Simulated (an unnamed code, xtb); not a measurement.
One start relaxed at several levels (xtb for GFN2-xTB, else the unnamed code in def2-TZVP; the unnamed code runs restricted): ClH6Si3 (charge +1), drawn as [SiH2+][SiH2][SiH2]Cl.

```xyz
10

Si     0.7629    -0.1373    -0.5722
Si     0.0189    -0.9845     1.3545
Cl    -1.9290    -1.7037     1.0875
Si    -0.5894     1.5198    -1.2126
H      0.7693    -1.1900    -1.5986
H      2.1260     0.3822    -0.3876
H      0.0166     0.0687     2.3805
H      0.8971    -2.0851     1.7777
H     -2.0158     1.2506    -1.4467
H     -0.0567     2.8796    -1.3825
```
Charge +1, spin multiplicity 1.

Bonds are judged by distance (1.2 times the sum of covalent radii, 1.32 for bridging hydrogen, 1.5 where pieces are held stiffly; atoms across a flat four-ring of two O, N, S or halogen bridges, and doubly bridged s-block atoms, are not joined).

| level | first stationary point | lowering from it (kcal/mol) | final structure | point group | Cl–Si bonds (Å) | Si–Si bonds (Å) | Si–H bonds (Å) | lowest mode (cm⁻¹) | rough cost (core-s, shared machine) |
|---|---|---|---|---|---|---|---|---|---|
| GFN2-xTB | minimum | 0.0 | same bonds | C1 | 2.024 | 2.365 to 2.378 | 1.458 to 1.477 | 21 | - |
| PBE0-D3(BJ) | minimum | 0.0 | [SiH2]1[SiH2][Cl+][SiH2]1 | C2v | 2.236 | 2.351 | 1.476 to 1.478 | 23 | 600 |

GFN2-xTB: Another start, the isomer drawn as [SiH3][Si+]([SiH3])Cl, keeps its bonds and ends 7.17 kcal/mol lower at this level (bonds 1 Cl–Si, 6 H–Si, 2 Si–Si; Cs).
